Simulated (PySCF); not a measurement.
Compound: trans-Sn(NCMe)2Cl4, C4H6Cl4N2Sn.
Bonds: Sn1–N2, Sn1–N8, Sn1–Cl14, Sn1–Cl15, Sn1–Cl16, Sn1–Cl17, N2–C3, C3–C4, N8–C9, C9–C10. Hydrogens: H5, H6, H7 on C4; H11, H12, H13 on C10.

Computed by this run: PBE0-D3(BJ)/def2-SVP geometry optimisation, gas phase, def2 core potentials past Kr in PySCF 2.14.0; density fitting, grid level 1; the optimiser is geomeTRIC in internal coordinates, started from a GFN1-xTB structure with every atom displaced at random (about 0.03 Å).

Step 1: E = -63106.2443 eV
```
atom  x, y, z in Å  |  force x, y, z in eV/Å
Sn1     0.1044   -0.0622    0.0055   -0.148   0.239  -0.055
N2      0.0558   -0.0196    2.3259   -0.115  -0.118  -0.113
C3     -0.0209   -0.0073    3.4731    0.365   0.044   0.137
C4     -0.0271    0.0128    4.9198   -0.876  -0.101  -0.109
H5      0.4338    0.9367    5.2889    0.263  -0.095   0.058
H6      0.4296   -0.9071    5.3066    0.301   0.130   0.052
H7     -1.0778    0.0065    5.2606    0.087   0.049  -0.039
N8      0.0642    0.0348   -2.3286    0.115  -0.103   1.753
C9     -0.0034    0.0364   -3.4649    0.007  -0.049  -1.678
C10    -0.0543    0.0257   -4.9100   -0.181  -0.037   0.103
H11    -0.6957   -0.7969   -5.2544    0.060  -0.091   0.016
H12     0.9578   -0.0886   -5.3152    0.066  -0.026  -0.049
H13    -0.4923    0.9627   -5.2661   -0.003   0.208  -0.066
Cl14    2.4829    0.0022    0.0411    0.002  -0.102  -0.022
Cl15   -2.2764   -0.0119   -0.0183   -0.192  -0.167   0.008
Cl16    0.0248    2.3177    0.0314    0.155   0.202   0.006
Cl17    0.0661   -2.4426   -0.0351    0.095   0.018  -0.002
```

Step 2: E = -63106.2945 eV
```
atom  x, y, z in Å  |  force x, y, z in eV/Å
Sn1     0.1157   -0.0338    0.0046   -0.187   0.312  -0.021
N2      0.0768   -0.0167    2.3221   -0.045  -0.044   0.102
C3     -0.0031   -0.0115    3.4706    0.123   0.026  -0.124
C4     -0.0661   -0.0009    4.9142   -0.195  -0.036  -0.011
H5      0.4146    0.9111    5.2995    0.081  -0.125   0.017
H6      0.4123   -0.9101    5.3085    0.107   0.126   0.023
H7     -1.1173   -0.0039    5.2346   -0.051   0.023  -0.020
N8      0.0775    0.0337   -2.3141    0.000  -0.086   0.150
C9      0.0044    0.0288   -3.4611    0.039   0.004  -0.129
C10    -0.0724    0.0199   -4.9041   -0.094   0.027   0.013
H11    -0.7126   -0.8108   -5.2335    0.029  -0.026  -0.003
H12     0.9344   -0.0983   -5.3267    0.018  -0.012  -0.022
H13    -0.5096    0.9646   -5.2570    0.023   0.021   0.002
Cl14    2.4978    0.0157    0.0014    0.004  -0.095   0.005
Cl15   -2.2834   -0.0390    0.0040    0.114   0.011   0.004
Cl16    0.1043    2.3668    0.0088   -0.036  -0.126   0.024
Cl17    0.0982   -2.4162   -0.0115    0.070   0.000  -0.010
```

Step 3: E = -63106.3018 eV
```
atom  x, y, z in Å  |  force x, y, z in eV/Å
Sn1     0.1199   -0.0167    0.0035   -0.036   0.083   0.014
N2      0.0936   -0.0118    2.3179   -0.006  -0.041   0.088
C3      0.0143   -0.0082    3.4660   -0.011   0.010  -0.083
C4     -0.0849   -0.0011    4.9074    0.066   0.001   0.030
H5      0.4079    0.8987    5.3055   -0.018  -0.036  -0.003
H6      0.4074   -0.8970    5.3140   -0.009   0.029   0.000
H7     -1.1416   -0.0006    5.2089   -0.018   0.005  -0.014
N8      0.0848    0.0292   -2.3083   -0.027  -0.040  -0.459
C9      0.0101    0.0226   -3.4595    0.035   0.030   0.432
C10    -0.0829    0.0184   -4.9016   -0.005   0.022  -0.022
H11    -0.7210   -0.8163   -5.2259    0.002   0.011  -0.005
H12     0.9202   -0.1011   -5.3363   -0.016   0.002   0.005
H13    -0.5190    0.9678   -5.2484    0.017  -0.048   0.022
Cl14    2.5037   -0.0359   -0.0032    0.015   0.093  -0.001
Cl15   -2.2704   -0.0207    0.0056    0.007  -0.047   0.002
Cl16    0.0830    2.3718    0.0396    0.071  -0.023  -0.006
Cl17    0.1464   -2.3998   -0.0249   -0.068  -0.051   0.002
```

Q: Estimate the geometry and energy of step 4. (The exact step hangs on the optimiser's Hessian estimate; all steps are aligned on step 3, rigid shifts and turns removed.)

A: E = -63106.3059 eV, largest force 0.222 eV/Å
```
atom  x, y, z in Å  |  force x, y, z in eV/Å
Sn1     0.1156   -0.0097    0.0036    0.027   0.001   0.007
N2      0.0922   -0.0119    2.3195   -0.007  -0.029   0.011
C3      0.0151   -0.0105    3.4672    0.001   0.006   0.001
C4     -0.0829   -0.0066    4.9091    0.010   0.000   0.011
H5      0.4098    0.8906    5.3105   -0.010   0.001  -0.003
H6      0.4093   -0.9015    5.3158   -0.007  -0.003  -0.003
H7     -1.1414   -0.0058    5.2077    0.014   0.002  -0.007
N8      0.0824    0.0294   -2.3116   -0.011  -0.038  -0.218
C9      0.0095    0.0212   -3.4612    0.019   0.017   0.207
C10    -0.0821    0.0142   -4.9034    0.012  -0.012  -0.003
H11    -0.7201   -0.8202   -5.2283   -0.002   0.006   0.000
H12     0.9209   -0.1060   -5.3374   -0.006   0.002   0.003
H13    -0.5170    0.9621   -5.2507   -0.005   0.002  -0.001
Cl14    2.5002    0.0034   -0.0003    0.012  -0.014  -0.005
Cl15   -2.2707   -0.0272    0.0043   -0.036   0.013   0.004
Cl16    0.1081    2.3731    0.0337   -0.020   0.060  -0.001
Cl17    0.1228   -2.3953   -0.0182    0.009  -0.012  -0.003
```

The energy changes by -0.0041 eV. The first-order estimate −F·Δx gives -0.0090 eV and the mean of the old and new forces, exact on a quadratic surface, -0.0040 eV. The step makes an angle of 77° with the force vector and moves no atom by more than 0.040 Å.

What follows is the cost of the whole optimisation. Hardware: one thread, Arm Neoverse V2 (aarch64) (shared host). Cost: 5.4 min of wall time, 1.2 GiB resident at most.
